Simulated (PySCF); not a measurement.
Someone meant to run PySCF with CASSCF(4,5)/STO-3G on H₃Cl₂SbSi, singlet, at a GFN2-xTB geometry (all electrons, no relativity).

Input for PySCF:
```python
from pyscf import gto, scf, mcscf
import numpy

mol = gto.Mole()
mol.atom = '''
    Sb   -0.113744    0.013861    0.661616
    Cl   -1.445236   -1.360986   -0.744962
    Cl   -0.371448    1.987095   -0.635099
    Si    2.082829   -0.645014   -0.569803
    H     3.121794    0.301814   -0.172195
    H     1.938173   -0.643311   -2.020070
    H     2.464996   -1.979060   -0.111901
'''
mol.basis = 'sto-3g'
mol.charge = 0
mol.spin = 0
mol.verbose = 4
mol.build()

mf = scf.RHF(mol)
mf.kernel()
mc = mcscf.CASSCF(mf, 5, 5)
mc.fix_spin_(ss=0.0)
mc.kernel()
occ = numpy.linalg.eigvalsh(mc.fcisolver.make_rdm1(mc.ci, mc.ncas, mc.nelecas))[::-1]
ss = mc.fcisolver.spin_square(mc.ci, mc.ncas, mc.nelecas)[0]
print('natural occupations', occ.round(4), ' <S^2>', round(ss, 4))
```

Output, abridged:

```
ecp = {}

******** <class 'pyscf.scf.hf.RHF'> ********
method = RHF
initial guess = minao
damping factor = 0
level_shift factor = 0
DIIS = <class 'pyscf.scf.diis.CDIIS'>
diis_start_cycle = 1
diis_space = 8
diis_damp = 0
SCF conv_tol = 1e-09
SCF conv_tol_grad = None
SCF max_cycles = 50
direct_scf = True
direct_scf_tol = 1e-13
Set gradient conv threshold to 3.16228e-05
Initial guess from minao.
init E= -7428.38167239996
  HOMO = -0.5107126836748  LUMO = -0.283304312054549  gap/eV = 6.18810
cycle= 1 E= -7447.95998479169  delta_E= -19.6  |g|= 0.266  |ddm|= 3.19
  HOMO = -0.249225261611916  LUMO = 0.199460008612974  gap/eV = 12.20935
cycle= 2 E= -7447.99977560889  delta_E= -0.0398  |g|= 0.0525  |ddm|= 0.675
  HOMO = -0.274539576199327  LUMO = 0.17548769363843  gap/eV = 12.24587
cycle= 3 E= -7448.00195369408  delta_E= -0.00218  |g|= 0.0124  |ddm|= 0.163
  HOMO = -0.275572935275328  LUMO = 0.175155384459275  gap/eV = 12.26494
cycle= 4 E= -7448.00212426058  delta_E= -0.000171  |g|= 0.00282  |ddm|= 0.0525
  HOMO = -0.275912251775158  LUMO = 0.174869504519928  gap/eV = 12.26640
cycle= 5 E= -7448.00213487223  delta_E= -1.06e-05  |g|= 0.000523  |ddm|= 0.0152
  HOMO = -0.275957558490712  LUMO = 0.174899951259138  gap/eV = 12.26846
cycle= 6 E= -7448.00213528187  delta_E= -4.1e-07  |g|= 8.64e-05  |ddm|= 0.0033
  HOMO = -0.275934262732298  LUMO = 0.174924621878832  gap/eV = 12.26850
cycle= 7 E= -7448.00213529306  delta_E= -1.12e-08  |g|= 2.23e-05  |ddm|= 0.000502
  HOMO = -0.275938001238362  LUMO = 0.174921295671631  gap/eV = 12.26851
cycle= 8 E= -7448.00213529389  delta_E= -8.29e-10  |g|= 4.13e-06  |ddm|= 0.00014
  HOMO = -0.275937391399619  LUMO = 0.174921597645746  gap/eV = 12.26850
Extra cycle  E= -7448.00213529386  delta_E= 3.27e-11  |g|= 1.8e-06  |ddm|= 1.41e-05
converged SCF energy = -7448.00213529386
Traceback (most recent call last):
  File "input.py", line 24, in <module>
  File "site-packages/pyscf/mcscf/mc1step.py", line 870, in kernel
  File "site-packages/pyscf/mcscf/casci.py", line 875, in check_sanity
  File "site-packages/pyscf/mcscf/casci.py", line 825, in ncore
AssertionError
```

What went wrong, and how is it mended?

The active electrons leave an odd number for the core. The run stops with an error: `AssertionError`. Mend: 4 active electrons.
```diff
 mf.kernel()
-mc = mcscf.CASSCF(mf, 5, 5)
+mc = mcscf.CASSCF(mf, 5, 4)
 mc.fix_spin_(ss=0.0)
```
The mended run converges to -7448.02369 Eh.
